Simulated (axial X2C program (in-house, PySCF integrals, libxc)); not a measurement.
# Photoelectron levels of TsF by EOM-IP-CCSD

Calculated with an axial X2C code built on PySCF integrals: two-component X2C with atomic mean-field Coulomb and Gaunt terms, Gaussian nuclei, basis Ts dyall-cv3z, F dyall-av3z with contracted cores.

R = 2.222 Å (near the PBE0 minimum at charge 0 of the determinant lowest at the starting distance; the state shown can have its own minimum elsewhere).

Vertical ionisation energies of TsF to the states of TsF⁺:

```csv
Ω of TsF⁺,vertical IE (eV),above lowest (cm⁻¹),ionised spinor,one-hole weight
3/2,8.143,0,"90% Ts pπ, 7% F pπ",0.97
1/2,11.939,30620,97% F pπ,0.61
3/2,12.184,32592,93% F pπ,0.92
1/2,12.400,34338,"68% F pσ, 18% F pπ, 7% Ts pπ",0.63
```

This point took 9.3 s on 1 thread of AMD EPYC 7B13 (Zen 3), on a shared host.

Reference electrons by ω block (each with its −ω partner): 1/2: 34, 3/2: 19, 5/2: 8, 7/2: 2. 14 electrons of TsF correlated (inner shells frozen), 94 natural virtual spinors (a truncated set); levels can be off by some tenths of an eV. Roots sought by Ω: (1/2: 4, 3/2: 3, 5/2: 1); the list ends where they run out and leaves out roots under 60 % one-particle weight. The solver can skip a root, and states that need a further excitation, which the method places far too high, are missing though they may lie low or lowest. T1 of the reference 0.017 (Lee–Taylor). Number of frozen shells: Ts 6 s, 5 p, 4 d, 2 f; F 1 s. Left out with split weight: Ω = 1/2 at 11.69 eV (0.55).
